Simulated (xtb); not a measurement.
H$_{6}$BP, triplet, at the geometry of the source list (a higher spin typed on purpose: for a closed-shell molecule this is an excited state); GFN1-xTB (xtb).

Here is a job for xtb.
```
$ xtb mol.xyz --gfn 1 --uhf 2 --json

# file mol.xyz
8

B      0.36690000     0.85550000     0.59250000
H      1.48550000     0.56600000     0.88240000
H      0.28800000     1.78950000    -0.14270000
H     -0.37050000     0.91610000     1.52620000
P     -0.26610000    -0.62040000    -0.42970000
H      0.35640000    -0.97610000    -1.61900000
H     -1.56330000    -0.63340000    -0.92520000
H     -0.29690000    -1.89720000     0.11560000
```

What the program printed (banner, timings and long lists left out):

```
   ID    Z sym.   atoms
    1    5 B      1
    2    1 H      2-4, 6-8
    3   15 P      5

           -------------------------------------------------
          |                Calculation Setup                |
           -------------------------------------------------

           -------------------------------------------------
          |                 G F N 1 - x T B                 |
           -------------------------------------------------

          ...................................................
          :                      SETUP                      :
          :.................................................:
          :  # basis functions                  26          :
          :  # atomic orbitals                  25          :
          :  # shells                           17          :
          :  # electrons                        14          :
          :  # halogen bonds                     0          :
          :  max. iterations                   250          :
          :  Hamiltonian                  GFN1-xTB          :
          :  restarted?                      false          :
          :  GBSA solvation                  false          :
          :  PC potential                    false          :
          :  electronic temp.          300.0000000     K    :
          :  accuracy                    1.0000000          :
          :  -> integral cutoff          0.2500000E+02      :
          :  -> integral neglect         0.1000000E-07      :
          :  -> SCF convergence          0.1000000E-05 Eh   :
          :  -> wf. convergence          0.2000000E-04 e    :
          :  Broyden damping             0.4000000          :
          :  net charge                          0          :
          :  unpaired electrons                  2          :
          ...................................................

 iter      E             dE          RMSdq      gap      omega  full diag
   1     -6.9933965 -0.699340E+01  0.641E+00    0.00       0.0  T
   2     -6.9244934  0.689031E-01  0.388E+00    0.00       1.0  T
   3     -6.2947720  0.629721E+00  0.484E+00    0.80       1.0  T
   4     -6.9928829 -0.698111E+00  0.116E+00    0.00       1.0  T
   5     -7.0110441 -0.181612E-01  0.105E+00    0.00       1.0  T
   6     -7.0205032 -0.945908E-02  0.337E-01    0.00       1.0  T
   7     -7.0161775  0.432570E-02  0.515E-01    0.00       1.0  T
   8     -7.0207711 -0.459364E-02  0.703E-02    0.00       1.0  T
[...]
         :: total energy              -6.947608759489 Eh    ::
[...]
        16                         -0.0226965              -0.6176
        17                         -0.0037335              -0.1016
        18                         -0.0037220              -0.1013
        19                          0.1827437               4.9727
       ...                                ...                  ...
        25                          1.3316860              36.2370
      -------------------------------------------------------------
                  HL-Gap            0.0000068 Eh            0.0002 eV
             Fermi-level           -0.2977500 Eh           -8.1022 eV

  Mulliken/CM5 charges         n(s)   n(p)   n(d)
     1B     0.12059 -0.21492   0.899  1.981  0.000
     2H    -0.05067  0.05546   1.051  0.000  0.000
     3H    -0.05065  0.05549   1.051  0.000  0.000
     4H    -0.05064  0.05549   1.051  0.000  0.000
     5P     0.01326 -0.23114   1.607  2.848  0.531
     6H     0.00601  0.09318   0.994  0.000  0.000
     7H     0.00607  0.09324   0.994  0.000  0.000
     8H     0.00603  0.09319   0.994  0.000  0.000

Wiberg/Mayer (AO) data.
largest (>0.10) Wiberg bond orders for each atom

 ---------------------------------------------------------------------------
     #   Z sym  total        # sym  WBO       # sym  WBO       # sym  WBO
 ---------------------------------------------------------------------------
     1   5 B    3.156 --     2 H    0.821     3 H    0.821     4 H    0.821
                             5 P    0.621
     2   1 H    0.886 --     1 B    0.821
     3   1 H    0.887 --     1 B    0.821
     4   1 H    0.886 --     1 B    0.821
     5  15 P    3.289 --     7 H    0.838     6 H    0.838     8 H    0.838
                             1 B    0.621
     6   1 H    0.915 --     5 P    0.838
     7   1 H    0.915 --     5 P    0.838
     8   1 H    0.915 --     5 P    0.838
 ---------------------------------------------------------------------------

Topologies differ in total number of bonds
Writing topology from bond orders to xtbtopo.mol

 dipole moment from electron density (au)
     X       Y       Z
  -0.1085  -0.2542  -0.1756  total (Debye):    0.832

           -------------------------------------------------
          | TOTAL ENERGY               -6.947608759489 Eh   |
          | GRADIENT NORM               0.048901172962 Eh/α |
          | HOMO-LUMO GAP               0.000184036191 eV   |
           -------------------------------------------------

normal termination of xtb
```
